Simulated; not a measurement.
`CB(C)CS` + `[OH][In]([F])[SH]` → `C[O][In]([F])[SH]` + `CBCS`  (substitution at a C–B bond)

Calculated with an electronic-structure code (gas phase, PBE0-D4/def2-TZVP geometries, no zero-point term in ΔE). CCSD(T)/CBS adds triple-zeta CCSD(T) − MP2 to the extrapolated MP2 energy (def2 sets, frozen cores). Functionals use def2-TZVPP. B3LYP here is the variant with VWN-RPA as its local correlation; programs differ in this. def2 core potentials past Kr. For In outer-core shells are correlated without core-valence functions, which leaves a few kJ/mol of doubt a bond. One conformer a species, not always the lowest. Close contacts that the SMILES don't draw, and that count in the energies: S···B 2.35 Å in `CB(C)CS`; S···B 2.15 Å in `CBCS`.

`CB(C)CS`:

Cartesian coordinates in Å:
```
C 1.538 -0.094 0.212
B 0.012 -0.064 -0.188
C -0.683 -1.345 -0.785
C -0.781 1.280 -0.123
S -1.274 0.798 1.584
H 2.119 -0.152 -0.719
H 1.813 -0.979 0.792
H 1.890 0.794 0.744
H -0.393 -2.268 -0.277
H -0.347 -1.450 -1.826
H -1.774 -1.292 -0.811
H -0.269 2.240 -0.106
H -1.709 1.349 -0.690
H -0.142 1.184 2.192
```

`[OH][In]([F])[SH]`:

Z-matrix (Å, degrees):
```
In
F 1 1.952
S 1 2.344 2 118.1
O 1 1.963 2 112.4 3 180.0
H 3 1.346 1 91.4 2 -0.1
H 4 0.962 1 110.9 2 0.1
```

`C[O][In]([F])[SH]`:

Cartesian coordinates in Å:
```
C -0.646 1.579 -0.273
O 0.030 0.419 -0.707
In 0.338 -1.106 0.488
F -0.455 -0.820 2.244
S 1.478 -3.098 0.005
H -1.098 1.479 0.721
H 0.048 2.427 -0.244
H -1.444 1.816 -0.985
H 1.751 -2.696 -1.249
```

`CBCS`:

```xyz
11

C    -1.205   -0.694   -0.324
B     0.231   -0.132   -0.649
C     1.301    0.091    0.460
S     0.620    1.793    0.236
H    -1.487   -0.617    0.731
H    -1.214   -1.763   -0.576
H    -1.993   -0.234   -0.925
H     0.604   -0.025   -1.785
H     1.146   -0.244    1.483
H     2.356    0.133    0.204
H    -0.361    1.693    1.146
```

```json
{"level": "PBE-D4", "ΔE (kJ/mol)": "100.5", "difference from CCSD(T)/CBS": "-6.1"}
{"level": "r2SCAN-D4", "ΔE (kJ/mol)": "104.6", "difference from CCSD(T)/CBS": "-2.0"}
{"level": "PBE0-D4", "ΔE (kJ/mol)": "104.1", "difference from CCSD(T)/CBS": "-2.5"}
{"level": "B3LYP-D4", "ΔE (kJ/mol)": "102.6", "difference from CCSD(T)/CBS": "-4.0"}
{"level": "ωB97X-V", "ΔE (kJ/mol)": "101.4", "difference from CCSD(T)/CBS": "-5.2"}
{"level": "ωB97M-V", "ΔE (kJ/mol)": "106.2", "difference from CCSD(T)/CBS": "-0.4"}
{"level": "B2PLYP", "ΔE (kJ/mol)": "101.9", "difference from CCSD(T)/CBS": "-4.7"}
{"level": "PBE", "ΔE (kJ/mol)": "97.7", "difference from CCSD(T)/CBS": "-8.9"}
{"level": "r2SCAN", "ΔE (kJ/mol)": "103.7", "difference from CCSD(T)/CBS": "-2.9"}
{"level": "PBE0", "ΔE (kJ/mol)": "101.6", "difference from CCSD(T)/CBS": "-5.0"}
{"level": "B3LYP", "ΔE (kJ/mol)": "98.3", "difference from CCSD(T)/CBS": "-8.3"}
{"level": "HF/def2-TZVPP", "ΔE (kJ/mol)": "100.8", "difference from CCSD(T)/CBS": "-5.8"}
{"level": "MP2/def2-TZVPP", "ΔE (kJ/mol)": "109.5", "difference from CCSD(T)/CBS": "2.9"}
{"level": "SCS-MP2/def2-TZVPP", "ΔE (kJ/mol)": "103.9", "difference from CCSD(T)/CBS": "-2.7"}
{"level": "CCSD/def2-TZVPP", "ΔE (kJ/mol)": "105.4", "difference from CCSD(T)/CBS": "-1.2"}
{"level": "CCSD(T)/def2-TZVPP", "ΔE (kJ/mol)": "104.4", "difference from CCSD(T)/CBS": "-2.2"}
{"level": "HF/def2-QZVPP", "ΔE (kJ/mol)": "100.2", "difference from CCSD(T)/CBS": "-6.4"}
{"level": "MP2/def2-QZVPP", "ΔE (kJ/mol)": "110.6", "difference from CCSD(T)/CBS": "4.0"}
{"level": "SCS-MP2/def2-QZVPP", "ΔE (kJ/mol)": "105.2", "difference from CCSD(T)/CBS": "-1.4"}
{"level": "HF/CBS(def2)", "ΔE (kJ/mol)": "100.1", "difference from CCSD(T)/CBS": "-6.5"}
{"level": "MP2/CBS(def2)", "ΔE (kJ/mol)": "111.7", "difference from CCSD(T)/CBS": "5.1"}
{"level": "CCSD/CBS(def2)", "ΔE (kJ/mol)": "107.6", "difference from CCSD(T)/CBS": "1.0"}
{"level": "CCSD(T)/CBS", "ΔE (kJ/mol)": "106.6", "difference from CCSD(T)/CBS": "0"}
```

Largest T1 diagnostic among the species: 0.016.

The D4 term adds +4.3 kJ/mol with B3LYP and +2.6 kJ/mol with PBE0; it sums over pairs of atoms, weighted by their polarisabilities, and B3LYP, whose exchange is more repulsive, gets the larger term. In def2-TZVPP, CCSD(T) changes the Hartree–Fock value by +3.6 kJ/mol (the triples alone add −1.0 kJ/mol) and MP2 changes it by +8.7 kJ/mol.

CCSD(T)/CBS has its own doubt, a few kJ/mol and more with outer-core shells, so smaller differences from it don't rank the levels.

Wall times of runs on species here (6 to 14 atoms): PBE-D4/def2-TZVPP single point (4 runs), 2.1 to 5.5 s each; r2SCAN-D4/def2-TZVPP single point (4 runs), 3.7 to 9.5 s each; wB97X-V/def2-TZVPP single point (4 runs), 6 to 14 s each; B97M-V/def2-TZVPP single point (2 runs), 7 to 17 s each; PBE0-D4/def2-TZVP relaxation (4 runs), 26 s to 1.8 min each; PBE0-D4/def2-TZVP vibrational analysis (2 runs), 2 to 3.7 min each. They ran on 2 to 4 threads of various AMD EPYC, Arm Neoverse and Intel Xeon processors. The hosts were shared with other jobs. The program was a development build.
